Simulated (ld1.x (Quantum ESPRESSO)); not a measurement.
Ta: TM pseudisation with PBEsol, scalar-relativistic reference atom.

Input for ld1.x (Quantum ESPRESSO) 7.5:

```
&input
   title='Ta', zed=73., rel=1, dft='PBESOL', iswitch=3,
   config='[Xe] 4f14 5d4 5f-2 6s1 6p0',
   nld=4, rlderiv=4.55, eminld=-2.0, emaxld=5.0, deld=0.02
 /
 &inputp
   pseudotype=2, tm=.true., lloc=3,
   nlcc=.false.,
   file_pseudopw='Ta.UPF', file_wfcaegen='ae.wfc', file_wfcncgen='nc.wfc', file_beta='beta', file_chi='chi'
 /
4
6S  1  0   1.00   0.00  2.75  2.75  0.0
6P  2  1   0.00   0.00  4.20  4.20  0.0
5D  3  2   4.00   0.00  2.70  2.70  0.0
5F  4  3  -2.00   0.45  3.25  3.25  0.0
 &test
   configts(1)='5d4 6s1 6p0'
 /
```

Command:

```bash
ld1.x < Ta.in > Ta.out
```

Resulting log (shortened: banner, matrices, multipoles, cross overlaps and the repeated all-electron block are left out):

```
Program LD1 v.7.5
     --------------------------- All-electron run ----------------------------

     Ta
     scalar relativistic calculation

     atomic number is 73.00
     dft =PBESOL   lsd =0 sic =0 latt =0  beta=0.20 tr2=1.0E-14
     Exchange-correlation= PBESOL
                           (   1   4  10   8   0   0   0)
     mesh =1273 r(mesh) = 100.43799 a.u. xmin = -7.00 dx = 0.01250
     1 Ry =  13.60569312 eV, c = 137.03599908

     n l     nl                  e(Ry)          e(Ha)          e(eV)
     1 0     1S 1( 2.00)     -4949.7870     -2474.8935    -67345.2832
     2 0     2S 1( 2.00)      -850.3390      -425.1695    -11569.4520
     2 1     2P 1( 6.00)      -745.2084      -372.6042    -10139.0768
     3 0     3S 1( 2.00)      -194.6861       -97.3431     -2648.8396
     3 1     3P 1( 6.00)      -163.4236       -81.7118     -2223.4914
     4 0     4S 1( 2.00)       -39.5707       -19.7853      -538.3863
     4 1     4P 1( 6.00)       -29.3152       -14.6576      -398.8537
     3 2     3D 1(10.00)      -126.9440       -63.4720     -1727.1611
     5 0     5S 1( 2.00)        -5.2433        -2.6217       -71.3394
     5 1     5P 1( 6.00)        -2.7818        -1.3909       -37.8482
     4 2     4D 1(10.00)       -16.1940        -8.0970      -220.3311
     4 3     4F 1(14.00)        -1.6927        -0.8464       -23.0310
     5 2     5D 1( 4.00)        -0.1958        -0.0979        -2.6646
     6 0     6S 1( 1.00)        -0.3667        -0.1834        -4.9894
     6 1     6P 1( 0.00)        -0.0869        -0.0434        -1.1818

     final scf error:  7.6E-15 reached in  26 iterations

     Etot =  -31199.668077 Ry,  -15599.834039 Ha, -424493.109396 eV

     Ekin =   34282.890689 Ry,   17141.445344 Ha,  466442.490081 eV
     Encl =  -77078.206287 Ry,  -38539.103144 Ha,-1048702.421217 eV
     Eh   =   12216.672303 Ry,    6108.336151 Ha,  166216.294339 eV
     Exc  =    -621.024781 Ry,    -310.512391 Ha,   -8449.472599 eV

     normalization and overlap integrals

     s(1S/1S) =  1.000000  <r> =   0.0187  <r2> =    0.0005  r(max) =   0.0116
     s(2S/2S) =  1.000000  <r> =   0.0790  <r2> =    0.0074  r(max) =   0.0670
     s(2P/2P) =  1.000000  <r> =   0.0706  <r2> =    0.0061  r(max) =   0.0549
     s(3S/3S) =  1.000000  <r> =   0.2049  <r2> =    0.0480  r(max) =   0.1891
     s(3P/3P) =  1.000000  <r> =   0.2049  <r2> =    0.0487  r(max) =   0.1868
     s(4S/4S) =  1.000000  <r> =   0.4588  <r2> =    0.2377  r(max) =   0.4315
     s(4P/4P) =  1.000000  <r> =   0.4878  <r2> =    0.2708  r(max) =   0.4480
     s(3D/3D) =  1.000000  <r> =   0.1857  <r2> =    0.0404  r(max) =   0.1510
     s(5S/5S) =  1.000000  <r> =   1.1016  <r2> =    1.3656  r(max) =   0.9847
     s(5P/5P) =  1.000000  <r> =   1.2996  <r2> =    1.9217  r(max) =   1.1298
     s(4D/4D) =  1.000000  <r> =   0.5232  <r2> =    0.3174  r(max) =   0.4593
     s(4F/4F) =  1.000000  <r> =   0.6402  <r2> =    0.5231  r(max) =   0.4424
     s(5D/5D) =  1.000000  <r> =   2.3947  <r2> =    7.2410  r(max) =   1.6234
     s(6S/6S) =  1.000000  <r> =   3.3807  <r2> =   13.0832  r(max) =   2.8138
     s(6P/6P) =  1.000000  <r> =   5.2007  <r2> =   31.9282  r(max) =   4.0432

     ------------------------ End of All-electron run ------------------------

     --------------------- Generating NC pseudopotential ---------------------

      Generating local pot.: lloc=3, matching radius rcloc =   3.2500

      Wfc   6S  rcut= 2.744  Using Troullier-Martins method

      Wfc   6P  rcut= 4.198  Using Troullier-Martins method

      Wfc   5D  rcut= 2.677  Using Troullier-Martins method

     ------------------- End of pseudopotential generation -------------------

     Computing logarithmic derivative in   4.55311
     Message from routine run_pseudo:
     Warning: convergence not achieved
     Computing logarithmic derivative in   4.55311
     Computing the partial wave expansion
     R is outside the sphere for l=    0 j= 0.00
     R is outside the sphere for l=    1 j= 0.00
     R is outside the sphere for l=    2 j= 0.00
       no projector for channel:   3

     ---------------------- Testing the pseudopotential ----------------------

     Ta
     scalar relativistic calculation

     atomic number is 73.00   valence charge is  5.00
     dft =PBESOL   lsd =0 sic =0 latt =0  beta=0.20 tr2=1.0E-14
     mesh =1273 r(mesh) = 100.43799 xmin = -7.00 dx = 0.01250

     n l     nl             e AE (Ry)        e PS (Ry)    De AE-PS (Ry)
     3 2     5D   1( 4.00)       -0.19584       -0.19584        0.00000
     1 0     6S   1( 1.00)       -0.36671       -0.36671        0.00000
     2 1     6P   1( 0.00)       -0.08686       -0.08686        0.00000

     eps = 2.3E-10  iter =201

     Etot =  -31199.668077 Ry,  -15599.834039 Ha, -424493.109396 eV
     Etotps =    -9.230055 Ry,      -4.615027 Ha,    -125.581291 eV

     Ekin =      10.093890 Ry,       5.046945 Ha,     137.334372 eV
     Encl =     -23.668407 Ry,     -11.834203 Ha,    -322.025077 eV
     Ehrt =       8.827903 Ry,       4.413951 Ha,     120.109738 eV
     Ecxc =      -2.489034 Ry,      -1.244517 Ha,     -33.865033 eV
     Epseu=      -1.994407 Ry,      -0.997204 Ha,     -27.135292 eV

     ---------------------- End of pseudopotential test ----------------------
```

Generation and configuration tests took about 2.5 s on one core of a shared server CPU.
